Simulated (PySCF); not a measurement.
**`CC[C@@H]1CO[Si@@H](P)O1`, C4H11O2PSi**

Geometry:
```tsv
atom	x (Å)	y (Å)	z (Å)
C1	-2.478	0.685	0.614
C2	-1.656	-0.358	-0.133
C3	-0.394	0.251	-0.742
C4	0.465	-0.819	-1.448
O5	1.490	-1.208	-0.582
Si6	1.575	-0.220	0.722
P7	3.509	0.868	0.840
O8	0.409	0.823	0.255
H9	-1.866	1.161	1.376
H10	-3.338	0.222	1.091
H11	-2.830	1.451	-0.073
H12	-2.252	-0.801	-0.933
H13	-1.349	-1.149	0.554
H14	-0.668	1.053	-1.437
H15	0.915	-0.419	-2.362
H16	-0.132	-1.699	-1.701
H17	1.151	-1.005	1.887
H18	4.190	-0.217	1.359
H19	3.249	1.392	2.093
```

The calculation used TDDFT B3LYP/def2-SVPD circular dichroism and optical rotation, one conformer, gas phase (PySCF 2.14.0). Geometry: GFN2-xTB.

The molecule is flexible and this is one conformer; a measurement averages over conformers. States above about 7.2 eV (minus the energy of the highest occupied orbital) lie near or above the ionisation threshold and depend on the basis.

Problem. Draw the ECD and absorption spectra from the lowest 12 states, each a Gaussian of half-width 0.2 eV at 1/e height.

Solution. 
| E (eV) | λ (nm) | Δε (L mol⁻¹ cm⁻¹) | ε (L mol⁻¹ cm⁻¹) |
| --- | --- | --- | --- |
| 5.62 | 221 | 0.00 | 0.241 |
| 5.77 | 215 | +0.10 | 5.83 |
| 5.92 | 209 | +0.81 | 46 |
| 6.07 | 204 | +2.08 | 124 |
| 6.22 | 199 | +2.17 | 239 |
| 6.37 | 195 | +3.49 | 975 |
| 6.52 | 190 | +6.20 | 2320 |
| 6.67 | 186 | +3.48 | 4890 |
| 6.82 | 182 | +2.26 | 15700 |
| 6.97 | 178 | -4.03 | 25100 |
| 7.12 | 174 | -8.76 | 17100 |
| 7.27 | 171 | +2.21 | 11500 |
| 7.42 | 167 | +11.15 | 9940 |

Δε uses R in velocity form, ε uses f in length form. Only the states computed contribute, so the short-wavelength end is incomplete.

Cost: the PySCF run behind this (19 atoms in its input) took 2 min of wall time on one thread of Intel Xeon Platinum 8488C, with a peak memory of 1.1 GiB. The host was shared, so the time is rough.
